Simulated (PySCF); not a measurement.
Isomers of C10H15N. Level of theory: PySCF 2.14.0, PBE0-D3(BJ)/def2-SVP geometry optimisation, gas phase. Energies are electronic, without zero-point or thermal terms, for one conformer each. No frequencies were run at this level. Point groups hold within 0.08 Å.

**Question.** Rank from lowest to highest electronic energy at this level (kJ/mol).
A. `Cc1cccc(C)c1N(C)C`
B. `[CH3:1][CH2:2][N:3]([CH3:4])[c:5]1[cH:6][cH:7][c:8]([CH3:9])[cH:10][cH:11]1` with C1–C2–N3–C4 88°, C2–N3–C5–C6 -3°
C. `[CH2:1]=[CH:2][C:3]1=[CH:4][CH2:5][CH2:6][CH2:7][N:8]1[CH:9]1[CH2:10][CH2:11]1` with C1–C2–C3–C4 42°, C7–N8–C9–C10 -137°, C3–C4–C5–C6 12°, C4–C5–C6–C7 -42°, C5–C6–C7–N8 60°, C6–C7–N8–C9 159°
D. `[CH3:1][CH2:2][N:3]([CH2:4][CH3:5])[c:6]1[cH:7][cH:8][cH:9][cH:10][cH:11]1` with C1–C2–N3–C4 91°, C2–N3–C4–C5 93°, C2–N3–C6–C7 5°

**Answer.** B (0.0), D (1.8), A (19.2), C (179.4).

As drawn, the lowest has an aromatic ring, which the highest lacks; the highest has a three-membered ring and a C=C bond outside aromatic rings, which the lowest lacks. Neighbours about 10 kJ/mol apart or less (CCN(C)c1ccc(C)cc1 and CCN(CC)c1ccccc1) can change places with a better method, another conformer or zero-point energy.

```csv
SMILES,E (Eh),E rel (kJ/mol),dipole (D),point group,"A, B, C (MHz)"
CCN(C)c1ccc(C)cc1,-444.02156,0.0,1.76,C1,"2452, 636.2, 531.6"
CCN(CC)c1ccccc1,-444.02090,1.8,2.11,C2,"1668, 826.0, 595.0"
Cc1cccc(C)c1N(C)C,-444.01423,19.2,0.89,C1,"1476, 1096, 711.4"
C=CC1=CCCCN1C1CC1,-443.95325,179.4,1.14,C1,"1380, 1089, 654.0"
```

**Question.** How do the relative energies change in single points at PBE0/pcSseg-1 (no added dispersion term) on the same geometries?

**Answer.** 
| SMILES | PBE0-D3(BJ)/def2-SVP (kJ/mol) | PBE0/pcSseg-1 (kJ/mol) | shift |
| --- | --- | --- | --- |
| CCN(C)c1ccc(C)cc1 | 0.0 | 0.0 | 0.0 |
| CCN(CC)c1ccccc1 | 1.8 | 2.2 | +0.4 |
| Cc1cccc(C)c1N(C)C | 19.2 | 20.0 | +0.8 |
| C=CC1=CCCCN1C1CC1 | 179.4 | 180.0 | +0.6 |

Each column counts from its own lowest isomer. The order is unchanged; the largest shift is 0.8 kJ/mol.

**Question.** As an exercise, what shares would exp(−E/RT) give at 500 K from these electronic energies alone (no entropy, no degeneracies)?

**Answer.** RT = 4.157 kJ/mol: CCN(C)c1ccc(C)cc1 60.1 %, CCN(CC)c1ccccc1 39.4 %, Cc1cccc(C)c1N(C)C 0.6 %, C=CC1=CCCCN1C1CC1 under 0.1 %.

Wall time of the runs with 26 atoms in the input: PBE0/pcSseg-1 NMR shielding (4 runs), 35 to 82 s each; PBE0-D3(BJ)/def2-SVP geometry optimisation (4 runs), 2.2 to 6.4 min each. They ran on 2 threads of various AMD EPYC and Intel Xeon processors. The times give a sense of scale, and aren't a controlled comparison. The hosts were shared with other jobs, which can slow a run.
